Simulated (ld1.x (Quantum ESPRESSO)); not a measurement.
## Br (Z = 35) TM: all-electron and pseudo phase curves

* Element: Br (Z = 35)
* Generator: ld1.x (Quantum ESPRESSO) 7.5
* Type: norm-conserving Troullier–Martins (Kleinman–Bylander form)
* Functional: BP86
* Relativity: scalar-relativistic
* Frozen core: [Ar]
* Valence charge: 17
* Reference configuration: 3d10 4s2 4p4 (charge +1)
* Partial waves: 4p (bound): rc 1.50 bohr; 3d (bound): rc 0.90 bohr; 4s (bound): rc 1.40 bohr
* Local potential: the s channel
* Core correction: a·sin(br)/r model core inside 0.65 bohr

The phase is arctan(r·u′/u) with u = r·R(r), unwrapped; energies in Ry, scanned from -8 to 5 Ry. A pole is an energy at which the radial function vanishes at the test radius. The pseudo phase is shifted by a multiple of π to meet the all-electron one at the reference energy, and phase errors are pseudo minus all-electron; the curves can meet again beyond the range given. Levels narrower than the energy grid can be missing from the lists of poles.

Question: For each channel, where are the poles, and over which energies does the pseudopotential scatter like the atom?

Answer:

| channel | radius (bohr) | reference energy (Ry) | poles, all-electron | poles, pseudo | unbroken range about the reference energy with phases within 0.05 rad | phase error 1 Ry above the reference energy (rad) |
| --- | --- | --- | --- | --- | --- | --- |
| s | 1.65 | -2.24 | 2.14 | 1.93 | the whole range | -0.002 |
| p | 1.65 | -1.29 | 4.17 | 4.65 | the whole range | +0.004 |
| d | 1.65 | -5.74 | -5.62 | -5.62 | below -1.6 | +0.009 |

Note: ghost state, extra bound levels that the all-electron valence spectrum of the same l lacks: p at -3713.5 eV. A true bound ghost makes a file unfit for plane-wave use.

Phases in the p channel:

```json
{"E (Ry)": "-8.00", "all-electron": "1.311", "pseudo": "1.311"}
{"E (Ry)": "-7.76", "all-electron": "1.305", "pseudo": "1.305"}
{"E (Ry)": "-7.52", "all-electron": "1.298", "pseudo": "1.298"}
{"E (Ry)": "-7.28", "all-electron": "1.292", "pseudo": "1.292"}
{"E (Ry)": "-7.04", "all-electron": "1.284", "pseudo": "1.284"}
{"E (Ry)": "-6.80", "all-electron": "1.276", "pseudo": "1.277"}
{"E (Ry)": "-6.56", "all-electron": "1.268", "pseudo": "1.268"}
{"E (Ry)": "-6.32", "all-electron": "1.258", "pseudo": "1.259"}
{"E (Ry)": "-6.08", "all-electron": "1.248", "pseudo": "1.249"}
{"E (Ry)": "-5.84", "all-electron": "1.237", "pseudo": "1.238"}
{"E (Ry)": "-5.60", "all-electron": "1.225", "pseudo": "1.226"}
{"E (Ry)": "-5.36", "all-electron": "1.212", "pseudo": "1.213"}
{"E (Ry)": "-5.12", "all-electron": "1.197", "pseudo": "1.198"}
{"E (Ry)": "-4.88", "all-electron": "1.181", "pseudo": "1.182"}
{"E (Ry)": "-4.64", "all-electron": "1.162", "pseudo": "1.164"}
{"E (Ry)": "-4.40", "all-electron": "1.141", "pseudo": "1.143"}
{"E (Ry)": "-4.16", "all-electron": "1.117", "pseudo": "1.119"}
{"E (Ry)": "-3.92", "all-electron": "1.090", "pseudo": "1.092"}
{"E (Ry)": "-3.68", "all-electron": "1.058", "pseudo": "1.060"}
{"E (Ry)": "-3.44", "all-electron": "1.020", "pseudo": "1.022"}
{"E (Ry)": "-3.20", "all-electron": "0.976", "pseudo": "0.978"}
{"E (Ry)": "-2.96", "all-electron": "0.922", "pseudo": "0.924"}
{"E (Ry)": "-2.72", "all-electron": "0.856", "pseudo": "0.858"}
{"E (Ry)": "-2.48", "all-electron": "0.774", "pseudo": "0.776"}
{"E (Ry)": "-2.24", "all-electron": "0.671", "pseudo": "0.673"}
{"E (Ry)": "-2.00", "all-electron": "0.541", "pseudo": "0.542"}
{"E (Ry)": "-1.76", "all-electron": "0.378", "pseudo": "0.379"}
{"E (Ry)": "-1.52", "all-electron": "0.178", "pseudo": "0.179"}
{"E (Ry)": "-1.28", "all-electron": "-0.050", "pseudo": "-0.050"}
{"E (Ry)": "-1.04", "all-electron": "-0.289", "pseudo": "-0.288"}
{"E (Ry)": "-0.80", "all-electron": "-0.512", "pseudo": "-0.510"}
{"E (Ry)": "-0.56", "all-electron": "-0.703", "pseudo": "-0.701"}
{"E (Ry)": "-0.32", "all-electron": "-0.858", "pseudo": "-0.855"}
{"E (Ry)": "-0.08", "all-electron": "-0.981", "pseudo": "-0.977"}
{"E (Ry)": "0.16", "all-electron": "-1.079", "pseudo": "-1.073"}
{"E (Ry)": "0.40", "all-electron": "-1.157", "pseudo": "-1.151"}
{"E (Ry)": "0.64", "all-electron": "-1.220", "pseudo": "-1.213"}
{"E (Ry)": "0.88", "all-electron": "-1.272", "pseudo": "-1.264"}
{"E (Ry)": "1.12", "all-electron": "-1.315", "pseudo": "-1.307"}
{"E (Ry)": "1.36", "all-electron": "-1.352", "pseudo": "-1.344"}
{"E (Ry)": "1.60", "all-electron": "-1.384", "pseudo": "-1.375"}
{"E (Ry)": "1.84", "all-electron": "-1.411", "pseudo": "-1.401"}
{"E (Ry)": "2.08", "all-electron": "-1.436", "pseudo": "-1.425"}
{"E (Ry)": "2.32", "all-electron": "-1.457", "pseudo": "-1.446"}
{"E (Ry)": "2.56", "all-electron": "-1.476", "pseudo": "-1.464"}
{"E (Ry)": "2.80", "all-electron": "-1.494", "pseudo": "-1.481"}
{"E (Ry)": "3.04", "all-electron": "-1.510", "pseudo": "-1.496"}
{"E (Ry)": "3.28", "all-electron": "-1.524", "pseudo": "-1.510"}
{"E (Ry)": "3.52", "all-electron": "-1.538", "pseudo": "-1.522"}
{"E (Ry)": "3.76", "all-electron": "-1.551", "pseudo": "-1.534"}
{"E (Ry)": "4.00", "all-electron": "-1.563", "pseudo": "-1.545"}
{"E (Ry)": "4.24", "all-electron": "-1.574", "pseudo": "-1.555"}
{"E (Ry)": "4.48", "all-electron": "-1.585", "pseudo": "-1.565"}
{"E (Ry)": "4.72", "all-electron": "-1.595", "pseudo": "-1.573"}
{"E (Ry)": "4.96", "all-electron": "-1.605", "pseudo": "-1.582"}
```

Cost: the run behind this needed 1.3 s (wall time) on one thread (processor not recorded).
